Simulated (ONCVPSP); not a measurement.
Building the ONCV potential for potassium (PBE, non-relativistic).

K (Z = 19), optimised norm-conserving Vanderbilt (ONCV), made with ONCVPSP 4.0.1 (PBE, non-relativistic). Core [Ne], reference 3s2 3p6 4p1. Waves: 3s: rc 1.50 bohr, ncon 3, nbas 7, qcut 8.7 1/bohr, 2 projectors, debl 3.3 Ha; 3p+4p: rc 2.75 bohr, ncon 4, nbas 7, qcut 4.9 1/bohr, 2 projectors; d scattering state at 0.31 Ha: rc 2.10 bohr, ncon 4, nbas 8, qcut 4.8 1/bohr, 2 projectors, debl 3.9 Ha; f scattering state at 0.15 Ha: rc 2.80 bohr, ncon 4, nbas 8, qcut 3.6 1/bohr, 2 projectors, debl 0.5 Ha. Local part: polynomial inside 1.35 bohr (lpopt 5, dvloc0 6 Ha). Core correction: none.

All-electron outer shells of the reference configuration (PBE, non-relativistic, ld1.x):

| shell | level (eV) | outermost node (bohr) | outermost maximum (bohr) |
| --- | --- | --- | --- |
| 3s | -36.50 | 0.48 | 1.08 |
| 3p | -20.28 | 0.45 | 1.15 |
| 4p | -1.39 | 1.86 | 5.86 |

Results:

```json
{
 "Cutoffs needed": "23 Ha and 28 Ha (the cutoffs (Ha) at which the residual kinetic energy of the hardest occupied pseudo-wave falls to 1 and 0.1 mHa per electron) The cutoffs count occupied waves only; projector 2 of the d channel, the hardest unoccupied one, needs 69 Ha at the loose tolerance.",
 "Ghost test": "no bound ghost flagged; no localised positive-energy state flagged",
 "Largest excitation error": "-33 meV (all-electron minus pseudo) for 3s1 3p6 4s1 4p0, out of 4 test configurations"
}
```

Generation and tests took about 5.8 s on one core of a shared server CPU.
